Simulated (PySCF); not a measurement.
## Correlation energy of Rf⁸¹⁺ (rutherfordium, charge +81)

[Ar] 3d5, high-spin 6S determinant. Computed with PySCF 2.14 in an uncontracted even-tempered set (16 s from 30 bohr⁻², ratio 2.5; 13 p from 38 bohr⁻², ratio 2.5; 7 d from 38 bohr⁻², ratio 2.5; 4 f from 140 bohr⁻², ratio 2.7; 3 g from 210 bohr⁻², ratio 2.7), with the spin-free X2C one-electron Hamiltonian (Gaussian nucleus). Frozen: [Ne]; 13 electrons correlated; the 23 highest virtual orbitals of each spin left out.

| level | correlation energy (mhartree) |
| --- | --- |
| CCSD | -535.37 |
| (T) | -0.28 |
| CCSD(T) | -535.65 |

Diagnostics: T1 = 4.6e-05, D1 = 0.0001, largest double amplitude 0.011.

Question: Is a single reference adequate?

Answer: Yes, within this model without spin-orbit coupling: T1 lies below 0.03 and no double amplitude reaches 0.07.

At this charge the one-electron X2C treatment keeps the bare 1/r₁₂, with no two-electron picture change or Breit term. The effect here is smaller than on the frozen 1s shell; and a scalar Hamiltonian misses the large spin-orbit splitting of the p shells, which matters for ns² → np² pairs.

Spin-orbit coupling is strong in this species, so the high-spin LS determinant is a model state.
